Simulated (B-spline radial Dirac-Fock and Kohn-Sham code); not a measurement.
How the binding energies of Th add up

System: atomic thorium in the configuration [Rn] 5f1 6d1 7s2 (not the ground configuration); nuclear rms radius 5.7848 fm (A = 232).

Level of theory: Dirac-Fock ΔSCF + Breit + QED; a radial atomic solver. Electron correlation is not included. Energies are counted from the vacuum level.

All terms are in eV, carry their sign (relaxation lowers the binding energy) and add up to the binding energy; ⟨r⟩ is the mean radius of the orbital in the initial state.

```tsv
subshell	−ε (Koopmans)	relaxation	Breit	self-energy	vacuum polarisation	binding energy	⟨r⟩ (bohr)
K (1s)	110431.4	-103.78	-444.44	-312.33	75.53	109646.4	0.014
L1 (2s)	20636.9	-62.59	-54.40	-50.25	11.66	20481.3	0.058
L2 (2p1/2)	19857.3	-68.27	-90.04	-3.82	1.24	19696.4	0.048
L3 (2p3/2)	16420.1	-62.60	-48.91	-4.52	-0.36	16303.7	0.057
M1 (3s)	5250.1	-35.76	-10.56	-11.77	2.71	5194.7	0.152
M2 (3p1/2)	4897.1	-37.31	-17.95	-1.17	0.31	4841.0	0.143
M3 (3p3/2)	4101.4	-34.19	-9.02	-1.16	-0.11	4056.9	0.161
M4 (3d3/2)	3541.3	-37.82	-7.81	0.79	-0.13	3496.3	0.139
M5 (3d5/2)	3379.3	-36.78	-5.09	0.38	-0.12	3337.7	0.144
N1 (4s)	1361.1	-16.92	-2.31	-3.08	0.71	1339.6	0.331
N2 (4p1/2)	1202.1	-17.05	-4.07	-0.23	0.07	1180.8	0.330
N3 (4p3/2)	994.4	-15.41	-1.71	-0.23	-0.04	977.0	0.365
N4 (4d3/2)	738.9	-15.62	-1.19	0.25	-0.04	722.3	0.363
N5 (4d5/2)	700.2	-15.13	-0.55	0.15	-0.04	684.6	0.374
N6 (4f5/2)	363.7	-15.80	0.11	0.22	-0.03	348.2	0.367
N7 (4f7/2)	353.9	-15.54	0.39	0.18	-0.03	338.9	0.372
O1 (5s)	310.1	-7.27	-0.44	-0.71	0.17	301.9	0.703
O2 (5p1/2)	247.1	-7.02	-0.78	-0.01	0.01	239.3	0.734
O3 (5p3/2)	199.8	-6.29	-0.24	-0.01	-0.02	193.2	0.809
O4 (5d3/2)	104.3	-5.58	-0.08	0.08	-0.01	98.69	0.918
O5 (5d5/2)	97.18	-5.37	0.03	0.06	-0.01	91.89	0.946
O6,7 (5f)	6.02	-2.50	0.10	0.04	-0.01	3.65	1.698
P1 (6s)	53.24	-2.42	-0.07	-0.13	0.03	50.66	1.578
P2 (6p1/2)	33.26	-2.19	-0.11	0.01	0.00	30.97	1.760
P3 (6p3/2)	25.04	-1.77	-0.02	0.01	-0.01	23.25	1.990
P4,5 (6d)	4.97	-0.56	0.01	0.01	0.00	4.43	3.429
Q1 (7s)	5.31	-0.24	-0.01	-0.01	0.00	5.05	4.499
```

For the deepest level, K (1s), the Breit terms make up -0.405 % of the binding energy, QED -0.216 % and orbital relaxation -0.095 %.

Values without a named source are computed, but for edge energies of neutral atoms, which are taken from tables.
